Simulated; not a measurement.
The samarium ion Sm4+, configuration [Xe] 4f4.

All-electron calculation, Dirac Kohn-Sham, BLYP, spin-unpolarised, spherical densities, point nucleus; open shells are shared between the two j in proportion to 2j + 1. Program: a radial shooting solver on a logarithmic mesh with Libxc functionals.

Energy parts (eV):
total: -283876.70
kinetic: 307879.81
electron-nucleus: -692637.28
Hartree: 107285.65
exchange-correlation: -6404.89

Orbitals (lengths in bohr, moments of r in powers of bohr; r(90%) holds 90 % of the orbital's charge):
| orbital | occ. | eigenvalue (eV) | r(90%) | <1/r> |
|---|---|---|---|---|
| 1s1/2 | 2 | -46690.79 | 0.0411 | 68.84 |
| 2s1/2 | 2 | -7670.165 | 0.150 | 16.36 |
| 2p1/2 | 2 | -7272.692 | 0.133 | 16.33 |
| 2p3/2 | 4 | -6669.702 | 0.142 | 14.56 |
| 3s1/2 | 2 | -1722.925 | 0.374 | 5.944 |
| 3p1/2 | 2 | -1551.974 | 0.367 | 5.858 |
| 3p3/2 | 4 | -1429.934 | 0.385 | 5.411 |
| 3d3/2 | 4 | -1133.453 | 0.357 | 5.285 |
| 3d5/2 | 6 | -1106.961 | 0.363 | 5.173 |
| 4s1/2 | 2 | -384.2294 | 0.829 | 2.487 |
| 4p1/2 | 2 | -318.5670 | 0.859 | 2.383 |
| 4p3/2 | 4 | -291.4258 | 0.899 | 2.233 |
| 4d3/2 | 4 | -183.2090 | 0.986 | 2.020 |
| 4d5/2 | 6 | -178.3055 | 1.00 | 1.983 |
| 5s1/2 | 2 | -86.7912 | 1.92 | 0.9958 |
| 5p1/2 | 2 | -67.7136 | 2.13 | 0.8969 |
| 5p3/2 | 4 | -63.3578 | 2.23 | 0.8467 |
| 4f5/2 | 1.71429 | -51.9852 | 1.40 | 1.510 |
| 4f7/2 | 2.28571 | -51.3258 | 1.42 | 1.497 |
| 5d3/2 | 0 | -37.0574 | 2.96 | 0.6413 |
| 5d5/2 | 0 | -36.5453 | 3.00 | 0.6316 |
| 6s1/2 | 0 | -31.5703 | 4.10 | 0.4416 |
| 6p1/2 | 0 | -26.1490 | 4.58 | 0.3971 |
| 6p3/2 | 0 | -25.1662 | 4.73 | 0.3836 |

The highest occupied level is 4f7/2 at -51.326 eV. Summed over all electrons, <r^2> = 33.00 bohr^2, which gives a Langevin (diamagnetic) susceptibility term of -26.1 x 10^-6 cm^3/mol. For comparison, the ionisation energy in NIST's Atomic Spectra Database is 62.7 eV (semi-empirical). In exact Kohn-Sham theory the highest level is minus the ionisation energy, but local and semilocal functionals leave it too shallow, through self-interaction and a potential that decays too fast; potentials with the right tail come closer.

Run on one thread of a shared host, so times are rough (Arm Neoverse V2): 0.17 s of CPU time, 0.17 s wall, 14 iterations on 2516 mesh points.

Beside tabulated values, note that spin-unpolarised runs miss the spin-polarisation part of the exchange energy of open shells.
